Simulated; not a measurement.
A geometry optimisation was started from the structure below. Cl4HSi2 (intended: SMILES Cl[Si](Cl)[SiH](Cl)Cl), all coordinates scaled by 1.25.

```xyz
7

Cl     2.6754    -2.2111    -0.6270
Si     1.6323    -0.2196     0.5691
Cl     3.0211     1.8051    -0.1020
Si    -1.1674     0.0748    -0.0886
Cl    -2.3730    -1.8186     1.0768
Cl    -1.9100     2.2605     0.9505
H     -1.8785     0.1090    -1.7788
```
Charge 0, spin multiplicity 2.

Task: Does this structure survive relaxation with PBE0/def2-TZVP, unrestricted, and what comes out?

Result: After 15 energy evaluations the energy has fallen by 6.00 eV and the intended bonds are there. Against the start: Newly counted as bonds: Si2–Si4 (2.89 → 2.36 Å), Si4–H7 (1.83 → 1.48 Å). The end point (Cs): minimum.

Final geometry:
Distances (Å): Cl1–Si2 2.055, Si2–Cl3 2.055, Si2–Si4 2.357, Si4–Cl5 2.043, Si4–Cl6 2.043, Si4–H7 1.480; angles (°): Cl1–Si2–Cl3 109.1, Cl1–Si2–Si4 108.6, Cl3–Si2–Si4 108.6, Si2–Si4–Cl5 107.5, Si2–Si4–Cl6 107.5, Si2–Si4–H7 115.0, Cl5–Si4–Cl6 110.3, Cl5–Si4–H7 108.3, Cl6–Si4–H7 108.3.

At the end point <S²> = 0.75. Bonds are judged by distance (1.2 times the sum of covalent radii, 1.32 for bridging hydrogen, 1.5 where pieces are held stiffly; atoms across a flat four-ring of two O, N, S or halogen bridges, and doubly bridged s-block atoms, are not joined).
